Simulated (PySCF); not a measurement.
CH₄AlBrO (SMILES C[O][AlH][Br]), singlet, at a GFN2-xTB geometry (such geometries of metal compounds can be far from the true shape), with bond 2-1 at 2.4 times its length.

Input for PySCF:
```python
from pyscf import gto, scf, mcscf, mrpt
import numpy

mol = gto.M(
    atom='''
Al   -0.76522894   -0.52911199   -0.23638920
H    -3.90384845   -2.08150464    0.66728561
Br    0.35343815    0.64257846    1.31982831
O    -0.24192006   -0.72810017   -1.77752910
C     0.14253641   -0.93834481   -3.11027801
H     1.02331037   -1.58221410   -3.14194263
H    -0.67216478   -1.41629168   -3.65648115
H     0.37962441    0.01752831   -3.58074878
''',
    basis='6-31g',
    verbose=4,
)

mf = scf.RHF(mol)
mf.kernel()
mc = mcscf.CASSCF(mf, 6, 4)
mc.fix_spin_(ss=0.0)
mc.kernel()
occ = numpy.linalg.eigvalsh(mc.fcisolver.make_rdm1(mc.ci, mc.ncas, mc.nelecas))[::-1]
ss = mc.fcisolver.spin_square(mc.ci, mc.ncas, mc.nelecas)[0]
print('natural occupations', occ.round(4), ' <S^2>', round(ss, 4))
e2 = mrpt.NEVPT(mc).kernel()
print('E(NEVPT2) = %.10f' % (mc.e_tot + e2))
```

Q: What does this run give for the SCF-reference HOMO energy, SCF-reference Mulliken (on the basis functions themselves) charges in atom order, natural occupations of the active orbitals, nuclear repulsion energy?

A: 
| Quantity | Result |
|---|---|
| SCF-reference HOMO energy | -7.50 eV |
| SCF-reference Mulliken (on the basis functions themselves) charges in atom order | Al1 1.11, H2 -0.16, Br3 -0.31, O4 -1.12, C5 -0.02, H6 0.16, H7 0.17, H8 0.16 |
| natural occupations of the active orbitals | 1.98, 1.36, 0.64, 0.01, 0.00, 0.00 |
| nuclear repulsion energy | 278.8228 Eh |

Q: Roughly what does it cost on one core?

A: about 10 core-seconds (a rough figure).
